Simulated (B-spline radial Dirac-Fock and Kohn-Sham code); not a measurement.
Binding energies of At⁵⁵⁺

System: astatine as At⁵⁵⁺ in the configuration [Ar] 3d10 4s2; nuclear rms radius 5.5391 fm (A = 210).

Method: relaxed Dirac-Fock hole states (ΔSCF) with Breit and QED corrections and a finite nucleus. Computed with an atomic code on a B-spline grid. Correlation and solid-state effects are left out. Energies are counted from the vacuum level.

All terms are in eV, carry their sign (relaxation lowers the binding energy) and add up to the binding energy; ⟨r⟩ is the mean radius of the orbital in the initial state.

```
  subshell  −ε (Koopmans)  relaxation    Breit      QED  binding energy  ⟨r⟩ (bohr)
    K (1s)        99577.8      -56.47  -364.38  -193.78         98963.2       0.015
   L1 (2s)        20757.1      -20.67   -44.44   -30.68         20661.3       0.063
L2 (2p1/2)        20063.1      -25.25   -72.85    -1.40         19963.6       0.052
L3 (2p3/2)        17447.0      -21.17   -41.57    -3.70         17380.6       0.061
   M1 (3s)         7335.7       -3.50    -9.80    -7.52          7314.9       0.162
M2 (3p1/2)         7028.4       -4.30   -15.91    -0.58          7007.6       0.153
M3 (3p3/2)         6404.8       -3.37    -8.84    -1.05          6391.5       0.168
M4 (3d3/2)         5932.8       -4.89    -7.60     0.50          5920.8       0.145
M5 (3d5/2)         5801.0       -4.44    -5.27     0.16          5791.5       0.150
   N1 (4s)         3579.5       -0.31    -3.39    -2.54          3573.2       0.321
```

For the deepest level, K (1s), the Breit terms make up -0.368 % of the binding energy, QED -0.196 % and orbital relaxation -0.057 %.

Spin-orbit splittings: 2p 2583.0 eV, 3p 616.1 eV, 3d 129.3 eV.

Going to the tabulated ground configuration of the next ion removes an electron from N1 (4s), computed at 3573.2 eV. NIST lists 3573 ± 5 eV as the ionisation energy of this species (theoretical), -0.23 eV from the computed value, within the stated uncertainty.
